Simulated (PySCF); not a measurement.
PySCF input for C4H3F3O, SMILES FC1=CCC(F)(F)O1, PBE/def2-TZVP. Geometry: PBE0-D3(BJ)/def2-SVP. The structure was generated by enumeration, and PubChem lists no compound with its InChIKey, so it may never have been made. One conformer was computed; it need not be the lowest.

```python
import numpy as np
from pyscf import gto, scf, dft, lo
from pyscf.data import radii

mol = gto.M(
    atom='''
    F     0.67992154   -2.43583009    0.00000000
    C     0.05174159   -1.29807863    0.00000000
    C    -1.25169931   -1.02778246   -0.00000001
    C    -1.37453991    0.46506388    0.00000000
    C     0.09351418    0.91092461   -0.00000000
    F     0.41496917    1.63960986    1.07426883
    F     0.41496918    1.63960985   -1.07426883
    O     0.88840145   -0.23508238   -0.00000000
    H    -2.05739705   -1.75611213    0.00000000
    H    -1.87632647    0.87275006    0.89118495
    H    -1.87632647    0.87275006   -0.89118495
    ''',
    basis='def2-TZVP',
    charge=0,
    spin=0,
    symmetry=True,
    max_memory=1600,
    verbose=4,
)
mf = dft.RKS(mol, xc='pbe').density_fit(auxbasis='def2-universal-jkfit')
mf.grids.level = 3
mf.conv_tol = 1e-10
mf.max_cycle = 100
mf.kernel()
mf.analyze()

dm = mf.make_rdm1()
dma, dmb = (dm[0], dm[1]) if dm.ndim == 3 else (dm / 2, dm / 2)
S, Zs, sl = mol.intor('int1e_ovlp'), mol.atom_charges(), mol.aoslice_by_atom()[:, 2:]
def atom_sum(d, blocks=sl):
    return np.array([d[p0:p1].sum() for p0, p1 in blocks])
pop = {'Mulliken': (atom_sum(np.diag(dma @ S)), atom_sum(np.diag(dmb @ S)))}
for name, c in (('lowdin', lo.orth_ao(mol, 'lowdin', pre_orth_ao=None)), ('meta_lowdin', lo.orth_ao(mol, 'meta_lowdin'))):
    c = S @ c
    pop[name] = (atom_sum(np.diag(c.T @ dma @ c)), atom_sum(np.diag(c.T @ dmb @ c)))
orbo = mf.mo_coeff[:, mf.mo_occ > 0]
c = S @ lo.vec_lowdin(lo.iao.iao(mol, orbo), S)
ref = lo.iao.reference_mol(mol).aoslice_by_atom()[:, 2:]
pop['IAO'] = (atom_sum(np.diag(c.T @ dma @ c), ref), atom_sum(np.diag(c.T @ dmb @ c), ref))
for name, (a, b) in pop.items():
    print(name, 'charges', (Zs - a - b).round(4), 'spin', (a - b).round(4))
PS, RS = (dma + dmb) @ S, (dma - dmb) @ S
mayer = np.array([[(PS[a:b, c:d] * PS[c:d, a:b].T + RS[a:b, c:d] * RS[c:d, a:b].T).sum() for c, d in sl] for a, b in sl])
c = S @ lo.orth_ao(mol, 'lowdin', pre_orth_ao=None)
wa, wb = c.T @ dma @ c, c.T @ dmb @ c
wiberg = np.array([[2 * (wa[a:b, e:f]**2 + wb[a:b, e:f]**2).sum() for e, f in sl] for a, b in sl])
for i in range(mol.natm):
    for j in range(i):
        if max(mayer[i, j], wiberg[i, j]) > 0.1:
            print(f'bond order {mol.atom_symbol(j)}{j + 1}-{mol.atom_symbol(i)}{i + 1}: Mayer {mayer[i, j]:.3f}, Wiberg (Lowdin) {wiberg[i, j]:.3f}')
# multipoles about the centre of nuclear charge
Zn = np.array([gto.charge(mol.atom_pure_symbol(i)) for i in range(mol.natm)])
O = Zn @ mol.atom_coords() / Zn.sum()
R = mol.atom_coords() - O
with mol.with_common_orig(O):
    r, rr = mol.intor('int1e_r'), mol.intor('int1e_rr').reshape(3, 3, mol.nao, mol.nao)
dip = (Zs @ R - np.einsum('xij,ij->x', r, dma + dmb)) * 2.541746473
q2 = np.einsum('a,ax,ay->xy', Zs, R, R) - np.einsum('xyij,ij->xy', rr, dma + dmb)
quad = (1.5 * q2 - 0.5 * np.trace(q2) * np.eye(3)) * 1.3450342
print('dipole / D', dip.round(4), 'traceless quadrupole (Buckingham) / D A', quad.round(4))
# charges fitted to the electrostatic potential on shells of 1.4 to 2.0 van der Waals radii
rv = radii.VDW[Zn]
leb = dft.LebedevGrid.MakeAngularGrid(50)[:, :3]
pts = np.vstack([p for s in (1.4, 1.6, 1.8, 2.0) for i in range(mol.natm) for p in [mol.atom_coord(i) + s * rv[i] * leb]
                 for p in [p[(np.linalg.norm(p[:, None] - mol.atom_coords(), axis=2) >= s * rv - 1e-6).all(1)]]])
A = 1 / np.linalg.norm(pts[:, None] - mol.atom_coords(), axis=2)
V = A @ Zs - np.hstack([np.einsum('gij,ij->g', mol.intor('int1e_grids', grids=p), dma + dmb) for p in np.array_split(pts, 40)])
n = mol.natm
esp = np.linalg.solve(np.block([[A.T @ A, np.ones((n, 1))], [np.ones((1, n)), np.zeros((1, 1))]]), np.r_[A.T @ V, mol.charge])[:n]
print('ESP charges', esp.round(4))
```

Output:

```
[...]
MO #258 (A' #161), energy= 8.9175429114395 occ= 0
MO #259 (A' #162), energy= 22.0392837880359 occ= 0
MO #260 (A' #163), energy= 22.1964945004716 occ= 0
MO #261 (A' #164), energy= 22.5091155535972 occ= 0
MO #262 (A' #165), energy= 22.9573486358239 occ= 0
MO #263 (A' #166), energy= 43.6610806054579 occ= 0
MO #264 (A" #98), energy= 56.7589226383858 occ= 0
MO #265 (A' #167), energy= 56.7626073246618 occ= 0
MO #266 (A' #168), energy= 56.8115121964408 occ= 0
 ** Mulliken pop on meta-lowdin orthogonal AOs  **
 ** Mulliken pop  **
pop of  0 F 1s            1.99995
pop of  0 F 2s            1.80902
pop of  0 F 3s            0.00490
pop of  0 F 4s            0.00071
pop of  0 F 5s            0.00002
pop of  0 F 2px           1.83977
pop of  0 F 2py           1.63150
pop of  0 F 2pz           1.89179
pop of  0 F 3px           0.00373
pop of  0 F 3py           0.00258
pop of  0 F 3pz           0.00230
pop of  0 F 4px           0.00011
pop of  0 F 4py           0.00017
pop of  0 F 4pz           0.00015
pop of  0 F 3dxy          0.00320
pop of  0 F 3dyz          0.00135
pop of  0 F 3dz^2         0.00131
pop of  0 F 3dxz          0.00047
pop of  0 F 3dx2-y2       0.00228
pop of  0 F 4dxy          0.00038
pop of  0 F 4dyz          0.00011
pop of  0 F 4dz^2         0.00017
pop of  0 F 4dxz          0.00005
pop of  0 F 4dx2-y2       0.00025
pop of  0 F 4f-3          0.00008
pop of  0 F 4f-2          0.00004
pop of  0 F 4f-1          0.00008
pop of  0 F 4f+0          0.00003
pop of  0 F 4f+1          0.00003
pop of  0 F 4f+2          0.00002
pop of  0 F 4f+3          0.00018
pop of  1 C 1s            1.99986
pop of  1 C 2s            0.87015
pop of  1 C 3s            0.00903
pop of  1 C 4s            0.00078
pop of  1 C 5s            0.00021
pop of  1 C 2px           0.91351
pop of  1 C 2py           0.68241
pop of  1 C 2pz           1.03542
pop of  1 C 3px           0.01274
pop of  1 C 3py           0.01145
pop of  1 C 3pz           0.00249
pop of  1 C 4px           0.00065
pop of  1 C 4py           0.00099
pop of  1 C 4pz           0.00038
pop of  1 C 3dxy          0.00213
pop of  1 C 3dyz          0.00503
pop of  1 C 3dz^2         0.00206
pop of  1 C 3dxz          0.00424
pop of  1 C 3dx2-y2       0.00330
pop of  1 C 4dxy          0.00108
pop of  1 C 4dyz          0.00013
pop of  1 C 4dz^2         0.00025
pop of  1 C 4dxz          0.00010
pop of  1 C 4dx2-y2       0.00073
pop of  1 C 4f-3          0.00044
pop of  1 C 4f-2          0.00013
pop of  1 C 4f-1          0.00087
pop of  1 C 4f+0          0.00075
pop of  1 C 4f+1          0.00087
pop of  1 C 4f+2          0.00002
pop of  1 C 4f+3          0.00080
pop of  2 C 1s            1.99985
pop of  2 C 2s            0.98444
pop of  2 C 3s            0.00373
pop of  2 C 4s            0.00075
pop of  2 C 5s            0.00012
pop of  2 C 2px           1.06515
pop of  2 C 2py           1.01820
pop of  2 C 2pz           1.17380
pop of  2 C 3px           0.00487
pop of  2 C 3py           0.00480
pop of  2 C 3pz           0.00704
pop of  2 C 4px           0.00184
pop of  2 C 4py           0.00051
pop of  2 C 4pz           0.00028
pop of  2 C 3dxy          0.00078
pop of  2 C 3dyz          0.00040
pop of  2 C 3dz^2         0.00221
pop of  2 C 3dxz          0.00103
pop of  2 C 3dx2-y2       0.00193
pop of  2 C 4dxy          0.00056
pop of  2 C 4dyz          0.00020
pop of  2 C 4dz^2         0.00020
pop of  2 C 4dxz          0.00015
pop of  2 C 4dx2-y2       0.00019
pop of  2 C 4f-3          0.00067
pop of  2 C 4f-2          0.00008
pop of  2 C 4f-1          0.00053
pop of  2 C 4f+0          0.00045
pop of  2 C 4f+1          0.00066
pop of  2 C 4f+2          0.00006
pop of  2 C 4f+3          0.00033
pop of  3 C 1s            1.99985
pop of  3 C 2s            1.01970
pop of  3 C 3s            0.00284
pop of  3 C 4s            0.00105
pop of  3 C 5s            0.00005
pop of  3 C 2px           1.02421
pop of  3 C 2py           1.02877
pop of  3 C 2pz           1.14879
pop of  3 C 3px           0.00421
pop of  3 C 3py           0.00376
pop of  3 C 3pz           0.00342
pop of  3 C 4px           0.00070
pop of  3 C 4py           0.00054
pop of  3 C 4pz           0.00051
pop of  3 C 3dxy          0.00060
pop of  3 C 3dyz          0.00156
pop of  3 C 3dz^2         0.00179
pop of  3 C 3dxz          0.00100
pop of  3 C 3dx2-y2       0.00148
pop of  3 C 4dxy          0.00044
pop of  3 C 4dyz          0.00018
pop of  3 C 4dz^2         0.00022
pop of  3 C 4dxz          0.00056
pop of  3 C 4dx2-y2       0.00021
pop of  3 C 4f-3          0.00049
pop of  3 C 4f-2          0.00021
pop of  3 C 4f-1          0.00049
pop of  3 C 4f+0          0.00006
pop of  3 C 4f+1          0.00088
pop of  3 C 4f+2          0.00004
pop of  3 C 4f+3          0.00012
pop of  4 C 1s            1.99987
pop of  4 C 2s            0.88316
pop of  4 C 3s            0.01032
pop of  4 C 4s            0.00042
pop of  4 C 5s            0.00013
pop of  4 C 2px           0.93787
pop of  4 C 2py           0.73766
pop of  4 C 2pz           0.68672
pop of  4 C 3px           0.01112
pop of  4 C 3py           0.01093
pop of  4 C 3pz           0.01390
pop of  4 C 4px           0.00016
pop of  4 C 4py           0.00061
pop of  4 C 4pz           0.00081
pop of  4 C 3dxy          0.00360
pop of  4 C 3dyz          0.00458
pop of  4 C 3dz^2         0.00570
pop of  4 C 3dxz          0.00405
pop of  4 C 3dx2-y2       0.00356
pop of  4 C 4dxy          0.00052
pop of  4 C 4dyz          0.00062
pop of  4 C 4dz^2         0.00040
pop of  4 C 4dxz          0.00033
pop of  4 C 4dx2-y2       0.00051
pop of  4 C 4f-3          0.00024
pop of  4 C 4f-2          0.00028
pop of  4 C 4f-1          0.00090
pop of  4 C 4f+0          0.00052
pop of  4 C 4f+1          0.00016
pop of  4 C 4f+2          0.00038
pop of  4 C 4f+3          0.00042
pop of  5 F 1s            1.99995
pop of  5 F 2s            1.83697
pop of  5 F 3s            0.00523
pop of  5 F 4s            0.00080
pop of  5 F 5s            0.00004
pop of  5 F 2px           1.91450
pop of  5 F 2py           1.80708
pop of  5 F 2pz           1.67488
pop of  5 F 3px           0.00342
pop of  5 F 3py           0.00282
pop of  5 F 3pz           0.00234
pop of  5 F 4px           0.00014
pop of  5 F 4py           0.00016
pop of  5 F 4pz           0.00021
pop of  5 F 3dxy          0.00073
pop of  5 F 3dyz          0.00305
pop of  5 F 3dz^2         0.00216
pop of  5 F 3dxz          0.00137
pop of  5 F 3dx2-y2       0.00074
pop of  5 F 4dxy          0.00009
pop of  5 F 4dyz          0.00037
pop of  5 F 4dz^2         0.00027
pop of  5 F 4dxz          0.00016
pop of  5 F 4dx2-y2       0.00009
pop of  5 F 4f-3          0.00001
pop of  5 F 4f-2          0.00007
pop of  5 F 4f-1          0.00015
pop of  5 F 4f+0          0.00006
pop of  5 F 4f+1          0.00005
pop of  5 F 4f+2          0.00007
pop of  5 F 4f+3          0.00001
pop of  6 F 1s            1.99995
pop of  6 F 2s            1.83697
pop of  6 F 3s            0.00523
pop of  6 F 4s            0.00080
pop of  6 F 5s            0.00004
pop of  6 F 2px           1.91450
pop of  6 F 2py           1.80708
pop of  6 F 2pz           1.67488
pop of  6 F 3px           0.00342
pop of  6 F 3py           0.00282
pop of  6 F 3pz           0.00234
pop of  6 F 4px           0.00014
pop of  6 F 4py           0.00016
pop of  6 F 4pz           0.00021
pop of  6 F 3dxy          0.00073
pop of  6 F 3dyz          0.00305
pop of  6 F 3dz^2         0.00216
pop of  6 F 3dxz          0.00137
pop of  6 F 3dx2-y2       0.00074
pop of  6 F 4dxy          0.00009
pop of  6 F 4dyz          0.00037
pop of  6 F 4dz^2         0.00027
pop of  6 F 4dxz          0.00016
pop of  6 F 4dx2-y2       0.00009
pop of  6 F 4f-3          0.00001
pop of  6 F 4f-2          0.00007
pop of  6 F 4f-1          0.00015
pop of  6 F 4f+0          0.00006
pop of  6 F 4f+1          0.00005
pop of  6 F 4f+2          0.00007
pop of  6 F 4f+3          0.00001
pop of  7 O 1s            1.99993
pop of  7 O 2s            1.61359
pop of  7 O 3s            0.00510
pop of  7 O 4s            0.00076
pop of  7 O 5s            0.00005
pop of  7 O 2px           1.62075
pop of  7 O 2py           1.24726
pop of  7 O 2pz           1.78590
pop of  7 O 3px           0.00297
pop of  7 O 3py           0.00845
pop of  7 O 3pz           0.00444
pop of  7 O 4px           0.00026
pop of  7 O 4py           0.00025
pop of  7 O 4pz           0.00039
pop of  7 O 3dxy          0.00460
pop of  7 O 3dyz          0.00044
pop of  7 O 3dz^2         0.00322
pop of  7 O 3dxz          0.00313
pop of  7 O 3dx2-y2       0.00184
pop of  7 O 4dxy          0.00022
pop of  7 O 4dyz          0.00013
pop of  7 O 4dz^2         0.00039
pop of  7 O 4dxz          0.00023
pop of  7 O 4dx2-y2       0.00017
pop of  7 O 4f-3          0.00006
pop of  7 O 4f-2          0.00002
pop of  7 O 4f-1          0.00021
pop of  7 O 4f+0          0.00020
pop of  7 O 4f+1          0.00020
pop of  7 O 4f+2          0.00005
pop of  7 O 4f+3          0.00036
pop of  8 H 1s            0.84493
pop of  8 H 2s            0.00522
pop of  8 H 3s            0.00299
pop of  8 H 2px           0.00038
pop of  8 H 2py           0.00038
pop of  8 H 2pz           0.00034
pop of  9 H 1s            0.85127
pop of  9 H 2s            0.00477
pop of  9 H 3s            0.00285
pop of  9 H 2px           0.00023
pop of  9 H 2py           0.00019
pop of  9 H 2pz           0.00044
pop of  10 H 1s           0.85127
pop of  10 H 2s           0.00477
pop of  10 H 3s           0.00285
pop of  10 H 2px          0.00023
pop of  10 H 2py          0.00019
pop of  10 H 2pz          0.00044
 [note: PySCF takes these on meta-Lowdin orbitals]
 ** Mulliken atomic charges  **
charge of    0F =     -0.19674
charge of    1C =      0.43700
charge of    2C =     -0.27579
charge of    3C =     -0.24874
charge of    4C =      0.67957
charge of    5F =     -0.25800
charge of    6F =     -0.25800
charge of    7O =     -0.30555
charge of    8H =      0.14576
charge of    9H =      0.14025
charge of   10H =      0.14025
Dipole moment(X, Y, Z, Debye): -2.28375, -0.44031,  0.00000
Mulliken charges [-0.1152  0.2644 -0.2805 -0.1694  0.3598 -0.1356 -0.1356 -0.1555  0.133
  0.1173  0.1173] spin [0. 0. 0. 0. 0. 0. 0. 0. 0. 0. 0.]
lowdin charges [ 0.2821 -0.4563 -0.1996 -0.2061 -0.6474  0.2196  0.2196  0.336   0.1452
  0.1535  0.1535] spin [0. 0. 0. 0. 0. 0. 0. 0. 0. 0. 0.]
meta_lowdin charges [-0.1967  0.437  -0.2758 -0.2487  0.6796 -0.258  -0.258  -0.3055  0.1458
  0.1402  0.1402] spin [0. 0. 0. 0. 0. 0. 0. 0. 0. 0. 0.]
IAO charges [-0.2076  0.4591 -0.3089 -0.3129  0.7107 -0.2708 -0.2708 -0.3167  0.1763
  0.1708  0.1708] spin [0. 0. 0. 0. 0. 0. 0. 0. 0. 0. 0.]
bond order F1-C2: Mayer 1.197, Wiberg (Lowdin) 1.872
bond order F1-C3: Mayer 0.016, Wiberg (Lowdin) 0.160
bond order C2-C3: Mayer 1.768, Wiberg (Lowdin) 1.899
bond order C2-C4: Mayer 0.039, Wiberg (Lowdin) 0.287
bond order C3-C4: Mayer 1.026, Wiberg (Lowdin) 1.217
bond order C2-C5: Mayer 0.055, Wiberg (Lowdin) 0.229
bond order C3-C5: Mayer -0.003, Wiberg (Lowdin) 0.176
bond order C4-C5: Mayer 1.050, Wiberg (Lowdin) 1.107
bond order C4-F6: Mayer -0.016, Wiberg (Lowdin) 0.102
bond order C5-F6: Mayer 1.192, Wiberg (Lowdin) 1.776
bond order C4-F7: Mayer -0.016, Wiberg (Lowdin) 0.102
bond order C5-F7: Mayer 1.192, Wiberg (Lowdin) 1.776
bond order C2-O8: Mayer 1.100, Wiberg (Lowdin) 1.537
bond order C3-O8: Mayer 0.052, Wiberg (Lowdin) 0.222
bond order C4-O8: Mayer 0.000, Wiberg (Lowdin) 0.113
bond order C5-O8: Mayer 1.061, Wiberg (Lowdin) 1.423
bond order C2-H9: Mayer 0.011, Wiberg (Lowdin) 0.111
bond order C3-H9: Mayer 0.947, Wiberg (Lowdin) 0.845
bond order C4-H10: Mayer 0.911, Wiberg (Lowdin) 0.831
bond order C4-H11: Mayer 0.911, Wiberg (Lowdin) 0.831
dipole / D [-2.2837 -0.4403  0.    ] traceless quadrupole (Buckingham) / D A [[ 3.5841 -0.4734 -0.    ]
 [-0.4734 -2.3928 -0.    ]
 [-0.     -0.     -1.1913]]
ESP charges [-0.1164  0.359  -0.4269 -0.0194  0.3326 -0.1518 -0.1518 -0.1931  0.1933
  0.0872  0.0872]
```

The calculation finished and met its thresholds.

Cost: very roughly 30 core-seconds.
